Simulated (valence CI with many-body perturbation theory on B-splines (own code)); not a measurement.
Values are calculated unless marked as measured or tabulated.
## Ladder of approximations for Cm XLVI

Method: valence CI with perturbative core correlation (CI+MBPT): five valence electrons over a frozen Dirac-Fock core [Kr] 4d10, a basis of 7 s, 7 p, 7 d, 7 f, 4 g, 2 h functions for each j, with the one-electron correlation potential Σ1, the two-electron term Σ2, the three-electron term Σ3, Breit, model QED; selected CI, second order for the rest (own B-spline code, finite nucleus).

No measured spectrum was set against this ion. As an estimate, large intervals hold to a few tenths of a per cent, small ones and those within an open d or f shell to about a per cent. Among the levels kept, up to 530 cm⁻¹ of a level comes from second order outside the variational space, and about a tenth of that is noise between levels of different J, which matters for small intervals. Only levels of the ground parity were solved; by the run's estimate the other parity begins above the list, which can be wrong where configurations are misplaced.

Each rung adds one term. CI alone is the Dirac-Coulomb CI over the frozen core; QED comes last and gives the full result, which names the levels. Energies are above (4f5/2^5) J=5/2 on the same rung, in eV.

Levels are named by their leading jj configuration (3d3/2^4 stands for four electrons in 3d with j = 3/2), which in mixed levels can hold well under half, so a name can repeat and another be missing. Letters in brackets count levels of one name in rising energy.

```csv
Level,CI alone
(4f5/2^4 4f7/2) J=7/2 [a],13.575
(4f5/2^4 4f7/2) J=5/2 [a],15.086
(4f5/2^4 4f7/2) J=3/2 [a],15.900
(4f5/2^4 4f7/2) J=1/2,17.713
(4f5/2^4 4f7/2) J=15/2,19.807
(4f5/2^4 4f7/2) J=9/2 [a],19.381
(4f5/2^4 4f7/2) J=11/2 [a],21.259
(4f5/2^4 4f7/2) J=13/2,22.206
(4f5/2^4 4f7/2) J=7/2 [b],22.522
(4f5/2^4 4f7/2) J=9/2 [b],25.487
(4f5/2^4 4f7/2) J=5/2 [b],27.453
(4f5/2^4 4f7/2) J=11/2 [b],28.783
(4f5/2^4 4f7/2) J=3/2 [b],30.334
(4f5/2^3 4f7/2^2) J=9/2 [a],31.606
(4f5/2^3 4f7/2^2) J=5/2 [a],32.012
(4f5/2^3 4f7/2^2) J=15/2 [a],33.702
```

Problem. What do these energies become with core correlation, Breit and QED?

Solution. (4f5/2^4 4f7/2) J=7/2 [a] 13.616 (+0.0414); (4f5/2^4 4f7/2) J=5/2 [a] 15.098 (+0.0119); (4f5/2^4 4f7/2) J=3/2 [a] 15.953 (+0.0539); (4f5/2^4 4f7/2) J=1/2 17.645 (-0.0680); (4f5/2^4 4f7/2) J=15/2 18.956 (-0.8507); (4f5/2^4 4f7/2) J=9/2 [a] 19.059 (-0.3221); (4f5/2^4 4f7/2) J=11/2 [a] 20.722 (-0.5364); (4f5/2^4 4f7/2) J=13/2 21.401 (-0.8050); (4f5/2^4 4f7/2) J=7/2 [b] 22.212 (-0.3097); (4f5/2^4 4f7/2) J=9/2 [b] 24.916 (-0.5716); (4f5/2^4 4f7/2) J=5/2 [b] 27.099 (-0.3539); (4f5/2^4 4f7/2) J=11/2 [b] 28.055 (-0.7286); (4f5/2^4 4f7/2) J=3/2 [b] 29.789 (-0.5452); (4f5/2^3 4f7/2^2) J=9/2 [a] 31.500 (-0.1057); (4f5/2^3 4f7/2^2) J=5/2 [a] 32.035 (+0.0236); (4f5/2^3 4f7/2^2) J=15/2 [a] 33.018 (-0.6837).

Problem. How does the ionisation energy move along the ladder, and which term matters most?

Solution. CI alone 2248.1, + Σ1 2251.9, + Σ2 2266.2, + Σ3 2266.2, + Breit 2265.1, + QED 2265.3 eV. The largest step is Σ2, 14.3 eV. NIST lists 2240 ± 110 eV (theoretical).

Time and hardware: the run behind this took 9.4 min (wall time) on one thread of Arm Neoverse V1. The host was shared, so the time is rough.
